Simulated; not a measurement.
A set of 12 reactions (germylene extrusion), with CCSD(T)/CBS values in kJ/mol:

| reaction | ΔE |
| --- | --- |
| `[GeH3][CH]1C=N1` → `C1=NC1` + `[GeH2]` | 150.0 |
| `[CH3][Ge]([NH2])([F])[SH]` → `[CH3][Ge][F]` + `NS` | 286.8 |
| `[CH3][GeH2][CH2]N` → `[CH3][GeH]` + CH₃NH₂ | 142.8 |
| `[GeH3][CH]=[Se]` → `C=[Se]` + `[GeH2]` | 161.2 |
| `[F][Ge]([SiH3])([SH])[Cl]` → `[F][Ge][Cl]` + `[SiH3]S` | 58.4 |
| `[CH3][Ge]([NH2])([F])[SH]` → CH₃NH₂ + `[F][Ge][SH]` | 149.5 |
| `[CH3][Ge]([NH2])([F])[SH]` → `[NH2][Ge][F]` + CH₃SH | 141.9 |
| `[F][Ge]([SiH3])([SH])[Cl]` → `[F][Ge][SH]` + `[SiH3]Cl` | 47.2 |
| `C[C](C)(C)[Ge]([F])([F])[F]` → `[F][Ge][F]` + `CC(C)(C)F` | 157.5 |
| `[CH3][GeH]([Cl])[SeH]` → `[Cl][GeH]` + `C[SeH]` | 225.5 |
| `C[BH][GeH2][SiH3]` → `CB[SiH3]` + `[GeH2]` | 209.1 |
| `[CH3][Ge]([NH2])([F])[SH]` → `CF` + `[NH2][Ge][SH]` | 201.7 |

Isolated molecules relaxed with PBE0-D4/def2-TZVP; ΔE leaves out vibrations. CCSD(T)/CBS is the MP2 limit (def2-TZVPP, def2-QZVPP) plus CCSD(T) − MP2 in def2-TZVPP, frozen cores. This one scheme is used for every species. DFT in def2-TZVPP. B3LYP here is the variant with VWN-RPA as its local correlation; programs differ in this. For Ge, Se outer-core shells are correlated without core-valence functions, which leaves a few kJ/mol of doubt a bond. Scalar relativity is left out up to krypton. One conformer a species, not always the lowest.

Task: Give the mean, mean absolute and largest difference (level minus CCSD(T)/CBS, kJ/mol) for: r2SCAN-D4, ωB97X-V, ωB97M-V, PBE, r2SCAN, PBE0, B3LYP, MP2/def2-TZVPP, CCSD(T)/def2-TZVPP, MP2/def2-QZVPP, SCS-MP2/def2-QZVPP, HF/CBS(def2), MP2/CBS(def2), CCSD/CBS(def2). (Estimate.)

Result: the program gave:
| level | mean | mean absolute | largest |
| --- | --- | --- | --- |
| r2SCAN-D4 | 7.0 | 7.3 | 12.5 |
| ωB97X-V | 2.6 | 4.1 | 11.3 |
| ωB97M-V | -11.5 | 11.5 | -20.2 |
| PBE | -22.3 | 22.3 | -40.1 |
| r2SCAN | 4.2 | 6.0 | 10.2 |
| PBE0 | -5.9 | 6.8 | -17.8 |
| B3LYP | -38.2 | 38.2 | -53.4 |
| MP2/def2-TZVPP | 24.8 | 24.8 | 34.1 |
| CCSD(T)/def2-TZVPP | 9.2 | 9.2 | 14.7 |
| MP2/def2-QZVPP | 18.8 | 18.8 | 25.4 |
| SCS-MP2/def2-QZVPP | 4.4 | 4.8 | 10.8 |
| HF/CBS(def2) | -24.2 | 24.2 | -46.7 |
| MP2/CBS(def2) | 15.6 | 15.6 | 20.3 |
| CCSD/CBS(def2) | -3.9 | 3.9 | -6.7 |

The largest T1 diagnostic in the set is 0.015, for `[F][Ge][F]` (customary mark 0.02).

CCSD(T)/CBS is a level of theory with its own doubt, and the functionals carry their triple-zeta basis error, so these figures describe this set and don't rank the functionals.

Wall times of runs on species here (3 to 17 atoms): PBE0-D4/def2-TZVPP single point (28 runs), 0.35 to 11 s each on 2 to 4 threads, plus one NVIDIA H100 GPU for one of the runs; wB97X-V/def2-TZVPP single point (28 runs), 0.9 to 13 s each on 2 to 4 threads, plus one NVIDIA H100 GPU for one of the runs; MP2/def2-QZVPP single point (18 runs), 3.7 to 36 s each on 2 to 4 threads, plus one NVIDIA H100 GPU for 2 of the runs; PBE0-D4/def2-TZVP vibrational analysis (23 runs), 3 s to 3 min each on 2 to 4 threads. They ran on various AMD EPYC, Arm Neoverse and Intel Xeon processors (where recorded). Some hosts and some GPUs were shared with other jobs. The program was a development build.
